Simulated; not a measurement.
Reaction: CH2BrF (bromo(fluoro)methane, SMILES C(Br)F) → F (doublet) + CH2Br (SMILES Br[CH2], doublet) (the C-F bond breaks)
Each species at its own B3LYP-D3(BJ)/def2-TZVP minimum.

Wanted: bond dissociation energy (0 K, harmonic B3LYP-D3(BJ) zero-point energies), in kJ/mol. Radicals and triplets start from unrestricted determinants; spin-orbit coupling is neglected. Correlated methods leave the cores frozen (noble-gas shells, and filled d and f shells in the p block). No relativity. CBS(X,Y): correlation extrapolated as X^-3, Hartree-Fock from the larger set (Q,5: extrapolated as (X+1)exp(-9√X)). A bracket is a step between two methods taken in the basis named. Double hybrids freeze cores in their MP2 part. The spin-orbit terms left out are small here: the atom set free is F, and Br stays bound to carbon on both sides.

CCSD(T)/CBS(cc-pVQZ,cc-pV5Z) + [CCSDT(Q) - CCSD(T)]/cc-pVDZ gives 452.7 kJ/mol.

Problem. What does PBE/def2-TZVPD give here, and how do the other levels compare?

Solution. PBE gives 466.6 kJ/mol, 13.9 kJ/mol above it. Differences of the others: B2PLYP/def2-TZVPD -10.4; CCSD(T)/CBS(cc-pVQZ,cc-pV5Z) -0.5 kJ/mol. Nearer than PBE: B2PLYP/def2-TZVPD, CCSD(T)/CBS(cc-pVQZ,cc-pV5Z).
